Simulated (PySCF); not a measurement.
PySCF input file for Al(H)2(F)(HOMe) (CH6AlFO), SMILES OC.[F][AlH2] (of its parts, which are bonded in the computed structure), neutral, multiplicity 1, PBE0/pcSseg-1. Coordinates come from a B3LYP-D3(BJ)/def2-SVP optimisation.

```python
import numpy as np
from pyscf import gto, scf, dft
from pyscf.prop.nmr import rks as nmr

mol = gto.M(
    atom='''
    Al    0.99371131    0.09564208    0.52820210
    H     1.43262467   -1.39250226    0.85905414
    H     1.98488654    1.22869772    0.01054881
    F    -0.32154205    0.65005167    1.44408267
    C    -1.35609493   -0.68970790   -1.09351478
    O    -0.03304396   -0.11765884   -1.16086806
    H    -2.01980768   -0.05267797   -0.49266455
    H    -1.24324973   -1.66386451   -0.60168959
    H    -1.74627305   -0.83492807   -2.11045589
    H    -0.03162824    0.70098095   -1.68013118
    ''',
    basis='pcSseg-1',
    charge=0,
    spin=0,
    max_memory=1600,
    verbose=3,
)
mf = dft.RKS(mol, xc='pbe0')
mf.grids.level = 3
mf.conv_tol = 1e-10
mf.max_cycle = 100
mf.kernel()
n = nmr.NMR(mf)
n.verbose = 2
n.max_cycle_cphf = 60
sigma = n.kernel()
print('atom   isotropic/ppm   span/ppm')
for i, s in enumerate(sigma):
    w = np.linalg.eigvalsh((s + s.T) / 2)
    print(f'{mol.atom_symbol(i):2s}{i + 1:3d} {w.mean():14.3f} {w[2] - w[0]:11.3f}')
```

It prints:

```
converged SCF energy = -458.914160262364
atom   isotropic/ppm   span/ppm
Al  1        437.627     132.145
H   2         27.264       7.946
H   3         27.373       8.238
F   4        368.389     108.811
C   5        128.441      82.315
O   6        306.745      82.791
H   7         27.018       9.545
H   8         27.418       8.395
H   9         27.484       9.994
H  10         29.174      22.387
```

The run converged.

Cost: about 20 core-seconds (a rough figure).
